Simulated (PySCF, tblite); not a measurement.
Isomers of C3H13NOSi3. Method: GFN2-xTB as coded in tblite; computed harmonic values from a numerical Hessian at the method's own geometry, unscaled. Against measured fundamentals such values can be off by several per cent, at times by over 20. Modes of hydrogen on silicon can be 10 to 20 % off. One conformer each.

Electronic energies: PBE0/pcSseg-1 single points on the GFN2-xTB geometries (PySCF, gas phase).

| SMILES | electronic energy, lowest = 0 (kJ/mol) |
| --- | --- |
| C=NC[SiH2][Si@@H](O)C[SiH3] | 187.5 |
| C=C[Si@H](C)N([SiH3])[SiH2]O | 0.0 |
| CN[SiH2]C(=O)[SiH2]C[SiH3] | 275.9 |
| CO[Si@@H]1[C@@H]([SiH3])[SiH2]N1C | 59.6 |
| C=N[SiH2][Si@@H](C[SiH3])OC | 221.5 |

How do GFN2-xTB zero-point energies change the relative energies?

```tsv
SMILES	ZPE (kJ/mol)	of it from modes above 1550 cm⁻¹	electronic (kJ/mol)	with ZPE, lowest = 0 (kJ/mol)	lowest mode (cm⁻¹)	rings
C=C[Si@H](C)N([SiH3])[SiH2]O	386.0	221.3	0.0	0.0	29	0
CO[Si@@H]1[C@@H]([SiH3])[SiH2]N1C	392.3	203.4	59.6	65.9	46	1
C=NC[SiH2][Si@@H](O)C[SiH3]	384.4	215.6	187.5	185.9	24	0
C=N[SiH2][Si@@H](C[SiH3])OC	384.7	212.8	221.5	220.2	21	0
CN[SiH2]C(=O)[SiH2]C[SiH3]	380.3	213.1	275.9	270.2	17	0
```

The zero-point energies span 12.0 kJ/mol, from `CN[SiH2]C(=O)[SiH2]C[SiH3]` to `CO[Si@@H]1[C@@H]([SiH3])[SiH2]N1C`. The order is unchanged.

And how do the electronic energies of GFN2-xTB itself compare?

`C=C[Si@H](C)N([SiH3])[SiH2]O` 0.0; `CO[Si@@H]1[C@@H]([SiH3])[SiH2]N1C` 51.6; `C=NC[SiH2][Si@@H](O)C[SiH3]` 220.3; `C=N[SiH2][Si@@H](C[SiH3])OC` 176.4; `CN[SiH2]C(=O)[SiH2]C[SiH3]` 299.8 kJ/mol, lowest = 0. Against the energies above, taken from the same isomer `C=C[Si@H](C)N([SiH3])[SiH2]O`, the largest difference is 45.1 kJ/mol.

Wall times with 21 atoms in the input: PBE0/pcSseg-1 NMR shielding in PySCF (5 runs), 45 s to 2.4 min each. They ran on one thread of various AMD EPYC and Arm Neoverse processors. The times give a sense of scale. The hosts were shared with other jobs, which can slow a run.
